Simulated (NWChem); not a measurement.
```csv
,SMILES,formula,geometry optimised at
A,[GeH3][AsH2],GeAsH5,PBE0/def2-SVP
B,[BH2][GeH3],BGeH5,PBE0/def2-SVP
C,[TeH]Br,HTeBr,PBE0/def2-SVP
D,[OH][SnH]([OH])[Br],SnH3O2Br,PBE0/def2-SVP
```

Rank by lowest singlet excitation energy, lowest first, as NWChem gives it at B3LYP/def2-SVPD, TDA; def2 core potentials past Kr. Flexible species stand in one conformer each, which need not be the lowest.

C (2.20 eV), B (4.21 eV), D (5.25 eV), A (6.11 eV)
